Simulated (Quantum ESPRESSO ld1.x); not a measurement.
Results of a calculation; reference values are marked as such.
Question: These are the eigenvalues of the occupied orbitals of an atom or ion with whole-number occupations (Ry). Level of theory: Dirac Kohn-Sham, relativistic LDA (MacDonald-Vosko exchange, VWN5 correlation), spin-unpolarised, spherical densities, point nucleus (ld1.x of Quantum ESPRESSO 7.5).

| orbital | eigenvalue |
|---|---|
| 1s1/2 | -10660.4 |
| 2s1/2 | -2068.43 |
| 2p1/2 | -1999.04 |
| 2p3/2 | -1553.51 |
| 3s1/2 | -539.072 |
| 3p1/2 | -507.901 |
| 3p3/2 | -402.563 |
| 3d3/2 | -355.815 |
| 3d5/2 | -335.632 |
| 4s1/2 | -146.000 |
| 4p1/2 | -131.636 |
| 4p3/2 | -102.865 |
| 4d3/2 | -80.8093 |
| 4d5/2 | -75.7095 |
| 4f5/2 | -46.4847 |
| 4f7/2 | -45.0526 |
| 5s1/2 | -35.3986 |
| 5p1/2 | -29.4447 |
| 5p3/2 | -21.8684 |
| 5d3/2 | -13.3077 |
| 5d5/2 | -12.1847 |
| 6s1/2 | -6.70995 |
| 6p1/2 | -4.91003 |
| 6p3/2 | -3.69444 |
| 5f5/2 | -2.73147 |
| 5f7/2 | -2.56394 |

Which element is it, and in what charge state? The configuration may be excited. Open shells, if any, are shared by 2j + 1.

Answer: Z = 101, mendelevium, charge +3: Md3+ in [Rn] 5f12. The list shows which subshells hold electrons but not how many an open one holds; the 1s level, -5330.2 hartree, gives Z - s = 103.2 by -(Z - s)^2/2, which with screening and relativity narrows Z to a few neighbours, and the depths of the outer levels then fix element, charge and occupations together.

The calculation behind this needed 1.1 s of wall time on one thread (processor not recorded).
